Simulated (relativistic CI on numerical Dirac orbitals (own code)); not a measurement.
## Electric-dipole transitions in At¹³⁺

Computed by Dirac-Coulomb-Breit CI, separate exchange-only KLI orbitals for each configuration, model QED (radiative potential, 1s self-energy scaled to tabulated hydrogen-like ionisation energies), unscaled Slater integrals (own radial code, finite nucleus).

CI space (outside the closed core [Kr] 4d10 4f14): 5s²5p⁶5d⁴, 5s²5p⁶5d³5f, 5s²5p⁵5d⁵, 5s²5p⁶5d³6s, 5s²5p⁶5d³6p, 5s²5p⁶5d³5g, 5s5p⁶5d⁵, 5s²5p⁶5d²6s6p, 5s²5p⁶5d²5f6s, 5s²5p⁶5d³6d, 5s²5p⁶5d³7s, 5s²5p⁵5d⁴6s, 5s²5p⁶5d²6s², 5s²5p⁶5d5f6s², 5s²5p⁶5d6s²6p, 5s²5p⁶5d5g6s². Double excitations out of closed p, d and f shells are left out; levels of such configurations are missing from the list, as are those of other unlisted configurations, and high levels can miss mixing partners.

```
λ vac (Å)                 Lower                   Upper   A (s⁻¹)        gf  Branching (%)
   142.72     5s²5p⁶5d⁴ ⁵D1 [2]  5s²5p⁶5d³6p ⁵P°2 [154]  1.11e+10  1.69e-01           18.1
   142.79     5s²5p⁶5d⁴ ⁵D1 [2]  5s²5p⁶5d³6p ⁵D°0 [153]  7.13e+10  2.18e-01           84.2
   144.42     5s²5p⁶5d⁴ ⁵D3 [5]  5s²5p⁶5d³5f ³F°2 [182]  1.38e+10  2.16e-01           44.6
   144.80     5s²5p⁶5d⁴ ⁵D2 [3]  5s²5p⁶5d³6p ⁵D°1 [163]  4.45e+10  4.19e-01           54.4
   144.94     5s²5p⁶5d⁴ ⁵D3 [5]  5s²5p⁶5d³6p ³F°2 [178]  2.58e+10  4.06e-01           46.0
   145.12     5s²5p⁶5d⁴ ³F4 [4]  5s²5p⁶5d³6p ³G°3 [172]  6.72e+10  1.48e+00           69.6
   145.85     5s²5p⁶5d⁴ ⁵D2 [3]  5s²5p⁶5d³6p ⁵P°2 [154]  2.13e+10  3.40e-01           34.8
   147.37     5s²5p⁶5d⁴ ⁵D3 [5]  5s²5p⁶5d³6p ⁵P°2 [154]  2.60e+10  4.24e-01           42.5
   148.88     5s²5p⁶5d⁴ ⁵D3 [5]  5s²5p⁶5d³6p ³D°3 [141]  1.12e+10  2.61e-01           51.3
   150.56    5s²5p⁶5d⁴ ³H5 [10]  5s²5p⁶5d³5f ⁵G°5 [198]  8.77e+09  3.28e-01           49.8
   151.07     5s²5p⁶5d⁴ ⁵D1 [2]  5s²5p⁶5d³6p ⁵D°2 [102]  1.12e+10  1.92e-01           34.8
   151.08    5s²5p⁶5d⁴ ³H5 [10]  5s²5p⁶5d³6p ³G°5 [192]  1.14e+10  4.30e-01           23.3
   151.51     5s²5p⁶5d⁴ ⁵D1 [2]   5s²5p⁶5d³6p ⁵D°1 [99]  1.80e+10  1.86e-01           67.3
   152.12     5s²5p⁶5d⁴ ⁵D4 [7]  5s²5p⁶5d³6p ⁵D°4 [159]  3.01e+10  9.39e-01           61.8
   152.31    5s²5p⁶5d⁴ ³H6 [12]  5s²5p⁶5d³6p ³G°5 [192]  1.75e+10  6.70e-01           35.7
   152.81    5s²5p⁶5d⁴ ³H6 [12]  5s²5p⁶5d³6p ³I°6 [189]  1.34e+10  6.09e-01           66.1
   153.30     5s²5p⁶5d⁴ ³F4 [4]  5s²5p⁶5d³6p ³F°4 [114]  4.65e+10  1.48e+00           71.6
   153.31     5s²5p⁶5d⁴ ⁵D2 [3]  5s²5p⁶5d³6p ⁵D°3 [110]  2.75e+10  6.78e-01           47.2
   153.41     5s²5p⁶5d⁴ ³P0 [1]   5s²5p⁶5d³6p ³D°1 [75]  2.98e+10  3.16e-01           90.2
   153.60     5s²5p⁶5d⁴ ³P0 [1]   5s²5p⁶5d³6p ³D°1 [74]  1.78e+10  1.89e-01           81.2
   153.76     5s²5p⁶5d⁴ ⁵D1 [2]   5s²5p⁶5d³6p ³D°2 [92]  2.30e+10  4.08e-01           77.6
   153.78     5s²5p⁶5d⁴ ⁵D3 [5]  5s²5p⁶5d³6p ³F°4 [114]  1.23e+10  3.92e-01           18.9
   154.49     5s²5p⁶5d⁴ ³F4 [4]  5s²5p⁶5d³6p ⁵D°3 [110]  1.91e+10  4.79e-01           32.8
   154.68     5s²5p⁶5d⁴ ³F2 [8]    5s²5p⁵5d⁵ ³F°3 [148]  1.16e+10  2.91e-01           47.3
   154.84     5s²5p⁶5d⁴ ³G3 [9]  5s²5p⁶5d³6p ³H°4 [147]  8.95e+09  2.90e-01           32.2
   154.87     5s²5p⁶5d⁴ ³F4 [4]  5s²5p⁶5d³6p ³I°5 [108]  1.06e+10  4.18e-01           71.7
   156.29     5s²5p⁶5d⁴ ⁵D3 [5]  5s²5p⁶5d³6p ⁵D°2 [102]  1.29e+10  2.36e-01           40.1
   156.43    5s²5p⁶5d⁴ ³H6 [12]  5s²5p⁶5d³6p ³I°5 [155]  1.22e+10  4.92e-01           42.7
   423.77  5s²5p⁶5d³6s ⁵F1 [35]  5s²5p⁶5d³6p ⁵D°1 [163]  1.10e+10  8.91e-01           13.5
   428.57  5s²5p⁶5d³6s ⁵F2 [36]  5s²5p⁶5d³6p ³G°3 [172]  1.14e+10  2.20e+00           11.8
```

Terms are leading LS components. Brackets give the number of a level in order of energy, since labels repeat. The list gives strong lines, with weight on those to low levels, without lines whose two gauges differ by over a factor of 2.5, among the lowest 200 of 1783 levels, so that lines to higher ones, which can be the strongest, are missing. Levels whose partners in the same complex of configurations lie outside the list can be far off, and so can their lines. Rates are taken at the computed energies, electric ones in the length gauge.

At this charge energies of transitions that change n are usually good to better than 1 %, and those within a shell (Δn = 0) to a few per cent. Terms inside the open d or f shell come out 10 to 20 % too wide with unscaled integrals. Levels and lines within the n = 5 or 6 shells can be off by up to 10 % or somewhat more, and those that change n by about 2 %, since core polarisation is missing.

LS names give the leading component of a level, which can be under half, so a name can repeat, a term be missing and a line seem to break the LS rules.

The run behind this took 3.4 s of wall time on one thread of Arm Neoverse N1. The host was shared with other jobs, which can slow a run.
